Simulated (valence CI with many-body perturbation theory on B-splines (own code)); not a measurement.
Db¹⁰⁰⁺: key properties

Calculated by relativistic CI+MBPT: three valence electrons over a frozen Dirac-Fock core [He], radial functions for each j: 11 s, 11 p, 10 d, 8 f, 5 g, 2 h, with the one-electron correlation potential Σ1, the two-electron term Σ2, the three-electron term Σ3, Breit, model QED; selected CI, second order for the rest, scaled by the run's own slope (own B-spline code, finite nucleus).

The last digits are not significant, and no measured levels were compared; by estimate large intervals hold to a few tenths of a per cent, small ones and those within an open d or f shell to about a per cent.

Levels are named by their leading jj configuration (3d3/2^4 stands for four electrons in 3d with j = 3/2), which in mixed levels can hold well under half, so a name can repeat and another be missing.

Rates and lifetimes use the calculated energies. Strong lines usually hold to 10 to 20 %, long lifetimes can be off by a factor of two.

Question: What is the ground level?

Answer: (2s^2 2p1/2) J=1/2, composition 100 % 2s2.2p 2P°, g = 0.547.

Question: Where does the other parity begin?

Answer: At (2s 2p1/2^2) J=1/2, 503 eV.

Question: What is the ionisation energy?

Answer: 44514 eV; NIST lists 44500 ± 500 eV (theoretical).

Question: Among levels below 40116 eV, which E1 lines absorb most strongly from the ground level?

Answer: to (2s^2 3d3/2) J=3/2 at 0.04382 nm, f = 0.425; to (2s 2p1/2 2p3/2) J=3/2 at 0.1452 nm, f = 0.347; to (2s 2p1/2 3p1/2) J=3/2 at 0.04739 nm, f = 0.184.

Question: How well does LS coupling describe the low levels?

Answer: Among the lowest 20 levels the leading LS term, summed over configurations, holds 76 % on average. For single configurations the figures are 75 % in LS and 100 % in jj coupling. Terms mix most in the J = 1/2 level at 503 eV, where the leading one holds 46 %.

Timing: the run behind this took 70 s on one thread of AMD EPYC 7R43 (Zen 3). The host was shared with other jobs, which can slow a run.
